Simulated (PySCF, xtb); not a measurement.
Al2(mu-OH)2(OH)4 (Al2H6O6), SMILES [OH][Al]([OH])[OH].[OH][Al]([OH])[OH] (of the two monomers; the molecule is their bridged dimer), neutral, multiplicity 1.

GFN2-xTB in xtb 6.7.1 at its own geometry gives an orbital gap of 6.73 eV and a dipole moment of 1.18 D.

Geometry optimised at B3LYP-D3(BJ)/def2-SVP. A frequency run showed that this geometry is not a minimum. The isomer is the one that the SMILES or the coordinates give; other isomers of the formula were not compared. One conformer was computed; it need not be the lowest.

Question: What does HF/def2-TZVP run with PySCF give? (Estimate from the structure and the level; the computed values follow.)

Answer: gap 15.12 eV (levels -12.76 and 2.36 eV), dipole 2.77 D.
